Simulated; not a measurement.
Isoelectronic series with 5 electrons, each ion in its NIST ground configuration. All-electron calculation, scalar-relativistic Kohn-Sham, PBEsol, spin-polarised, spherical densities, point nucleus; open shells are filled with parallel spins first (spin-orbit coupling, left out, can overturn this in heavy ions). Program: a radial shooting solver on a logarithmic mesh with Libxc functionals. Total energies (hartree) and mean radii <r> (bohr) (* marks an orbital that is empty in some or all of the ions):

ion     configuration  E (hartree)  3s up*  2p down*    2p up  2s down    2s up  1s down
Rn81+    [He] 2s2 2p1  -11197.7146  0.1442   0.05549  0.05543  0.06118  0.06113  0.01498
Fr82+    [He] 2s2 2p1  -11500.3236  0.1420   0.05473  0.05467  0.06019  0.06015  0.01474
Ra83+    [He] 2s2 2p1  -11808.8141  0.1398   0.05399  0.05393  0.05923  0.05918  0.01451
Ac84+    [He] 2s2 2p1  -12123.3243  0.1377   0.05326  0.05321  0.05828  0.05824  0.01427
Th85+    [He] 2s2 2p1  -12443.9995  0.1357   0.05256  0.05250  0.05735  0.05731  0.01404
Pa86+    [He] 2s2 2p1  -12770.9927  0.1337   0.05186  0.05181  0.05643  0.05639  0.01382
U87+     [He] 2s2 2p1  -13104.4651  0.1317   0.05118  0.05113  0.05553  0.05550  0.01360
Np88+    [He] 2s2 2p1  -13444.5871  0.1297   0.05052  0.05047  0.05465  0.05461  0.01338
Pu89+    [He] 2s2 2p1  -13791.5386  0.1278   0.04986  0.04982  0.05378  0.05374  0.01316
Am90+    [He] 2s2 2p1  -14145.5100  0.1259   0.04922  0.04918  0.05292  0.05289  0.01295
Cm91+    [He] 2s2 2p1  -14506.7028  0.1241   0.04860  0.04855  0.05208  0.05204  0.01274
Bk92+    [He] 2s2 2p1  -14875.3311  0.1222   0.04798  0.04794  0.05124  0.05121  0.01253
Cf93+    [He] 2s2 2p1  -15251.6219  0.1204   0.04738  0.04734  0.05042  0.05039  0.01233
Es94+    [He] 2s2 2p1  -15635.8169  0.1187   0.04679  0.04675  0.04961  0.04958  0.01213
Fm95+    [He] 2s2 2p1  -16028.1736  0.1169   0.04621  0.04617  0.04882  0.04879  0.01193
Md96+    [He] 2s2 2p1  -16428.9668  0.1152   0.04564  0.04560  0.04803  0.04800  0.01173
No97+    [He] 2s2 2p1  -16838.4901  0.1135   0.04508  0.04505  0.04725  0.04722  0.01154
Lr98+    [He] 2s2 2p1  -17257.0582  0.1118   0.04453  0.04450  0.04648  0.04646  0.01135
Rf99+    [He] 2s2 2p1  -17685.0084  0.1102   0.04400  0.04396  0.04572  0.04570  0.01116
Db100+   [He] 2s2 2p1  -18122.7037  0.1085   0.04347  0.04343  0.04497  0.04495  0.01097

Timing: 20 timed runs behind this took 0.08 s of wall time each, on one thread (processor not recorded).
